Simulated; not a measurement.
`C[C](=O)[GaH2]` + `CN[SiH3]` → `CN[SiH2][GaH2]` + `CC=O` at 400 K and 1 bar (formal exchange of groups at a Ga–C bond).

Calculated with an electronic-structure code (gas phase, PBE0-D4/def2-TZVP geometries, no zero-point term in ΔE). CBS: MP2 limit from def2 TZ/QZ plus the TZ coupled-cluster correction, frozen cores. This one scheme is used for every species. For Ga outer-core shells are correlated without core-valence functions, which leaves a few kJ/mol of doubt a bond. Scalar relativity is left out up to krypton. One conformer a species, not always the lowest.

```json
{"species": "`C[C](=O)[GaH2]`", "CCSD(T)/CBS energy (Eh)": "-2078.18620", "H − E (kJ/mol)": "184.0", "S (J/(mol·K))": "365.6"}
{"species": "`CN[SiH3]`", "CCSD(T)/CBS energy (Eh)": "-386.04948", "H − E (kJ/mol)": "233.7", "S (J/(mol·K))": "327.3"}
{"species": "`CN[SiH2][GaH2]`", "CCSD(T)/CBS energy (Eh)": "-2310.57822", "H − E (kJ/mol)": "259.2", "S (J/(mol·K))": "412.7"}
{"species": "`CC=O`", "CCSD(T)/CBS energy (Eh)": "-153.66816", "H − E (kJ/mol)": "164.7", "S (J/(mol·K))": "279.9"}
```

H − E and S are ideal-gas, rigid-rotor, harmonic terms from PBE0-D4/def2-TZVP, for one conformer and one mirror image of each species. 1 Eh = 2625.50 kJ/mol, R = 8.31446 J/(mol·K).

**Question.** By hand: ΔE, ΔH, ΔS and ΔG.

**Answer.** ΔE = (-2310.57822) + (-153.66816) − (-2078.18620) − (-386.04948) = -0.01070 Eh = -28.1 kJ/mol. Δ(H − E) = 259.2 + 164.7 − 184.0 − 233.7 = 6.2, so ΔH = -21.9 kJ/mol. ΔS = 412.7 + 279.9 − 365.6 − 327.3 = -0.3 J/(mol·K). ΔG = -21.9 − 400 × (-0.3)/1000 = -21.8 kJ/mol.

**Question.** By hand: the equilibrium constant, and the temperature at which ΔG would vanish if ΔH and ΔS stayed fixed.

**Answer.** log₁₀ K = −ΔG/(RT ln 10) = 2.8. ΔG = 0 at ΔH/ΔS = 73000 K, far beyond where these terms or the molecules hold.

The number of gas molecules stays the same, so ΔS is small and ΔH decides. A doubt of 5 kJ/mol in ΔE shifts log₁₀ K by 0.7 here. Other conformers and mirror images would add mixing entropy, several J/(mol·K) or more a flexible species. These are equilibria of isolated gas molecules and say nothing of rates. Largest T1 diagnostic: 0.017 (customary marks: 0.02 for closed shells, 0.045 for open ones).

Wall-clock times of runs on species here (7 to 12 atoms): PBE0-D4/def2-TZVP relaxation (4 runs), 12 s to 1.7 min each on 2 to 4 threads, plus one NVIDIA H100 GPU for one of the runs; PBE0-D4/def2-TZVP vibrational analysis (4 runs), 21 s to 2.8 min each on 2 to 4 threads, plus one NVIDIA H100 GPU for one of the runs. They ran on various AMD EPYC and Arm Neoverse processors (where recorded). Some hosts and some GPUs were shared, so the times are rough. The program was a development build.
